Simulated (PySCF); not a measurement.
Members of one series of related molecules.

All values: B3LYP/def2-SVPD (PySCF) at PBE0-D3(BJ)/def2-SVP geometries, gas phase, one conformer each. Core orbitals are frozen in the response; Δα² is half the sum of the squared differences of the principal polarisabilities. The calculation is non-relativistic, for arsenic too.

Question: Rank by HOMO energy, highest first.
A. Ni(AsH3)2(CO)2, `[O+]#[C-]->[Ni](<-[AsH3])(<-[AsH3])<-[C-]#[O+]`
B. Ni(AsH3)(CO)3, `[O+]#[C-]->[Ni](<-[AsH3])(<-[C-]#[O+])<-[C-]#[O+]`
C. Ni(AsH3)3(CO), `[O+]#[C-]->[Ni](<-[AsH3])(<-[AsH3])<-[AsH3]`
D. Ni(AsH3)4, `[AsH3]->[Ni](<-[AsH3])(<-[AsH3])<-[AsH3]`

Answer: D (-5.26 eV), C (-5.76 eV), A (-6.34 eV), B (-6.92 eV).

Question: Rank by dipole moment, lowest first.
A. Ni(AsH3)(CO)3, `[O+]#[C-]->[Ni](<-[AsH3])(<-[C-]#[O+])<-[C-]#[O+]`
B. Ni(AsH3)2(CO)2, `[O+]#[C-]->[Ni](<-[AsH3])(<-[AsH3])<-[C-]#[O+]`
C. Ni(AsH3)4, `[AsH3]->[Ni](<-[AsH3])(<-[AsH3])<-[AsH3]`

Answer: C (0.00 D), A (2.89 D), B (3.29 D).

All values together:

```csv
SMILES,formula,μ (D),HOMO (eV),LUMO (eV),α (Å³),Δα (Å³),electrons,α per electron (Å³)
[O+]#[C-]->[Ni](<-[AsH3])(<-[AsH3])<-[AsH3],CH9As3NiO,2.78,-5.76,-0.64,22.74,1.75,150,0.152
[O+]#[C-]->[Ni](<-[AsH3])(<-[AsH3])<-[C-]#[O+],C2H6As2NiO2,3.29,-6.34,-1.19,19.23,1.36,128,0.150
[AsH3]->[Ni](<-[AsH3])(<-[AsH3])<-[AsH3],As4H12Ni,0.00,-5.26,-0.34,26.65,0.15,172,0.155
[O+]#[C-]->[Ni](<-[AsH3])(<-[C-]#[O+])<-[C-]#[O+],C3H3AsNiO3,2.89,-6.92,-1.63,15.97,0.87,106,0.151
```

Run times: 4 timed runs behind this (TDDFT B3LYP/def2-SVPD; inputs of 11 to 17 atoms) took 58 s to 3.3 min of wall time each, on one thread of various AMD EPYC and Arm Neoverse processors. The hosts were shared, so the times are rough.
